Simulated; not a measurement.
Pr3+, configuration [Xe] 4f2 (the NIST ground configuration).

Calculated with a radial shooting solver on a logarithmic mesh with Libxc functionals: scalar-relativistic Kohn-Sham, PBE, spin-polarised, spherical densities, finite nucleus; open shells are filled with parallel spins first (spin-orbit coupling, left out, can overturn this in heavy ions); Fermi nuclear charge, rms radius 4.8919 fm.

Energy parts (hartree):
| part | energy |
|---|---|
| total | -9235.4954 |
| kinetic | 9808.0824 |
| electron-nucleus | -22344.5101 |
| Hartree | 3515.7761 |
| exchange-correlation | -214.8438 |

Orbitals (lengths in bohr, moments of r in powers of bohr):
[
 {"orbital": "1s down", "occ.": "1", "eigenvalue (hartree)": "-1537.664", "<1/r>": "64.68", "<r^2>": "0.0007896", "<r>": "0.02410"},
 {"orbital": "1s up", "occ.": "1", "eigenvalue (hartree)": "-1537.664", "<1/r>": "64.68", "<r^2>": "0.0007896", "<r>": "0.02410"},
 {"orbital": "2s up", "occ.": "1", "eigenvalue (hartree)": "-248.3153", "<1/r>": "14.93", "<r^2>": "0.01254", "<r>": "0.1031"},
 {"orbital": "2s down", "occ.": "1", "eigenvalue (hartree)": "-248.3152", "<1/r>": "14.93", "<r^2>": "0.01254", "<r>": "0.1031"},
 {"orbital": "2p up", "occ.": "3", "eigenvalue (hartree)": "-222.3113", "<1/r>": "14.11", "<r^2>": "0.01001", "<r>": "0.09055"},
 {"orbital": "2p down", "occ.": "3", "eigenvalue (hartree)": "-222.3113", "<1/r>": "14.11", "<r^2>": "0.01001", "<r>": "0.09055"},
 {"orbital": "3s up", "occ.": "1", "eigenvalue (hartree)": "-54.48432", "<1/r>": "5.430", "<r^2>": "0.08477", "<r>": "0.2724"},
 {"orbital": "3s down", "occ.": "1", "eigenvalue (hartree)": "-54.46373", "<1/r>": "5.431", "<r^2>": "0.08473", "<r>": "0.2723"},
 {"orbital": "3p up", "occ.": "3", "eigenvalue (hartree)": "-46.24698", "<1/r>": "5.136", "<r^2>": "0.08480", "<r>": "0.2705"},
 {"orbital": "3p down", "occ.": "3", "eigenvalue (hartree)": "-46.22649", "<1/r>": "5.138", "<r^2>": "0.08475", "<r>": "0.2704"},
 {"orbital": "3d up", "occ.": "5", "eigenvalue (hartree)": "-34.67648", "<1/r>": "4.873", "<r^2>": "0.07221", "<r>": "0.2476"},
 {"orbital": "3d down", "occ.": "5", "eigenvalue (hartree)": "-34.66059", "<1/r>": "4.874", "<r^2>": "0.07214", "<r>": "0.2475"},
 {"orbital": "4s up", "occ.": "1", "eigenvalue (hartree)": "-11.75077", "<1/r>": "2.271", "<r^2>": "0.4357", "<r>": "0.6215"},
 {"orbital": "4s down", "occ.": "1", "eigenvalue (hartree)": "-11.69300", "<1/r>": "2.271", "<r^2>": "0.4354", "<r>": "0.6213"},
 {"orbital": "4p up", "occ.": "3", "eigenvalue (hartree)": "-9.05386", "<1/r>": "2.094", "<r^2>": "0.4917", "<r>": "0.6578"},
 {"orbital": "4p down", "occ.": "3", "eigenvalue (hartree)": "-8.99559", "<1/r>": "2.095", "<r^2>": "0.4915", "<r>": "0.6576"},
 {"orbital": "4d up", "occ.": "5", "eigenvalue (hartree)": "-5.19350", "<1/r>": "1.831", "<r^2>": "0.6057", "<r>": "0.7229"},
 {"orbital": "4d down", "occ.": "5", "eigenvalue (hartree)": "-5.13480", "<1/r>": "1.831", "<r^2>": "0.6059", "<r>": "0.7229"},
 {"orbital": "5s up", "occ.": "1", "eigenvalue (hartree)": "-2.42591", "<1/r>": "0.9041", "<r^2>": "2.403", "<r>": "1.464"},
 {"orbital": "5s down", "occ.": "1", "eigenvalue (hartree)": "-2.39061", "<1/r>": "0.8976", "<r^2>": "2.430", "<r>": "1.473"},
 {"orbital": "5p up", "occ.": "3", "eigenvalue (hartree)": "-1.74002", "<1/r>": "0.7805", "<r^2>": "3.153", "<r>": "1.673"},
 {"orbital": "5p down", "occ.": "3", "eigenvalue (hartree)": "-1.71303", "<1/r>": "0.7735", "<r^2>": "3.198", "<r>": "1.685"},
 {"orbital": "4f up", "occ.": "2", "eigenvalue (hartree)": "-1.11782", "<1/r>": "1.292", "<r^2>": "1.297", "<r>": "1.007"},
 {"orbital": "4f down", "occ.": "0", "eigenvalue (hartree)": "-1.06530", "<1/r>": "1.280", "<r^2>": "1.346", "<r>": "1.022"},
 {"orbital": "5d up", "occ.": "0", "eigenvalue (hartree)": "-0.88502", "<1/r>": "0.5591", "<r^2>": "5.991", "<r>": "2.291"},
 {"orbital": "5d down", "occ.": "0", "eigenvalue (hartree)": "-0.87129", "<1/r>": "0.5522", "<r^2>": "6.113", "<r>": "2.315"},
 {"orbital": "6s up", "occ.": "0", "eigenvalue (hartree)": "-0.77552", "<1/r>": "0.3876", "<r^2>": "12.19", "<r>": "3.313"},
 {"orbital": "6s down", "occ.": "0", "eigenvalue (hartree)": "-0.76800", "<1/r>": "0.3855", "<r^2>": "12.32", "<r>": "3.331"}
]

The highest occupied level is 4f up at -30.417 eV. Summed over all electrons, <r^2> = 37.85 bohr^2, which gives a Langevin (diamagnetic) susceptibility term of -30 x 10^-6 cm^3/mol. For comparison, the ionisation energy in NIST's Atomic Spectra Database is 38.98 eV (semi-empirical). In exact Kohn-Sham theory the highest level is minus the ionisation energy, but local and semilocal functionals leave it too shallow, through self-interaction and a potential that decays too fast; potentials with the right tail come closer. The density falls to 0.001 e/bohr^3 at r = 3.42 bohr. Spin moment in Bohr magnetons: 2.

The run behind this took 0.33 s of wall time on one thread (processor not recorded).
